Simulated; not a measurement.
Q: Successive ionisation energies (eV) of one element, from differences of total energies of ions in their ground configurations, starting at charge 0: 6.374, 12.715, 25.226, 40.435, 56.980, 74.651, 98.582, 118.66, 139.58, 149.85, 169.58, 192.01, 215.16, 227.52, 244.69, 279.36, 304.72, 330.66, 357.16, 404.58, 427.22, 583.04. Method: scalar-relativistic Kohn-Sham, PBE, spin-polarised, spherical densities, finite nucleus; open shells are filled with parallel spins first (spin-orbit coupling, left out, can overturn this in heavy ions); Fermi nuclear charge, rms radius 5.85 fm (estimated from 0.836 A^(1/3) + 0.57 fm); computed with a radial shooting solver on a logarithmic mesh with Libxc functionals. Which element is it?

A: Einsteinium (Z = 99). The first species listed is Es in [Rn] 5f11 7s2, the last Es21+ in [Xe] 4f14 5d10.

Timing: 23 timed runs behind this needed 0.29 to 0.39 s of wall time each (median 0.34 s), on one thread (processor not recorded).
